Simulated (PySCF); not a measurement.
Geometry:
```csv
atom,x (Å),y (Å),z (Å)
In1,0.811,0.017,0.595
C2,0.412,0.012,2.726
H3,-0.670,0.110,2.896
H4,0.923,0.846,3.231
H5,0.755,-0.926,3.188
C6,2.693,0.037,-0.479
H7,2.497,-0.043,-1.558
H8,3.338,-0.802,-0.175
H9,3.243,0.972,-0.292
N10,-0.533,1.494,-0.365
C11,-1.573,1.225,-1.124
C12,-2.064,-0.034,-1.490
C13,-1.540,-1.276,-1.107
N14,-0.493,-1.508,-0.347
H15,-0.382,2.490,-0.245
H16,-2.135,2.082,-1.527
H17,-2.945,-0.050,-2.132
H18,-2.082,-2.152,-1.498
H19,-0.317,-2.499,-0.212
```

Geometry: PBE0-D3(BJ)/def2-SVP; GIAO shifts from PySCF, gas phase, scalar relativity only through the core potential, averaged over equivalent atoms.

At KT2/pcSseg-1 (def2-TZVP on In) (224 basis functions, 76 s wall time on 1 thread of an Arm Neoverse V1, shared host):
| atoms | δ (ppm) |
| --- | --- |
| C11/C13 | 153.1 |
| C12 | 89.7 |
| C2/C6 | -8.1 |
| H16/H18 | 7.07 |
| H15/H19 | 5.54 |
| H17 | 4.09 |
| H3/H4/H5/H7/H8/H9 | -0.21 |
| N10/N14 | 183.3 |

References, each an isolated molecule treated in the same way: ¹³C (σ = 183.22 ppm), ¹H (σ = 31.18 ppm) against TMS; ¹⁵N (σ = 264.30 ppm) vs NH3.

Estimate the result of repeating the calculation with PBE0/pcSseg-1 (def2-TZVP on In).

## Answers


```tsv
atoms	δ at PBE0/pcSseg-1 (def2-TZVP on In)	change
C11/C13	167.4	+14.3
C12	93.1	+3.4
C2/C6	-10.7	-2.6
H16/H18	7.34	+0.27
H15/H19	5.61	+0.07
H17	4.28	+0.19
H3/H4/H5/H7/H8/H9	-0.30	-0.09
N10/N14	188.7	+5.4
```

Chemical shifts δ = σref − σ; ¹³C (σ = 184.41 ppm) and ¹H (σ = 31.27 ppm) against TMS; ¹⁵N (σ = 265.67 ppm) against NH3, all at this level.

The largest change is at C11/C13 (carbon bonded to C, N, H). Cost: 224 basis functions, 67 s wall time on 1 thread of an Arm Neoverse V1, shared host. The order of the carbon signals is the same at both levels.

In is described by an effective core potential, so it has no shielding of its own here; spin–orbit effects on the atoms bonded to it, which can be large, are absent, and the values of these neighbours are rough. Experimental scales use liquid or dissolved standards, which lie at an offset from isolated NH3 (liquid NH3: subtract about 20 ppm). Unscaled 15N shifts of sp2 nitrogen come out 20 to 40 ppm too high even then.
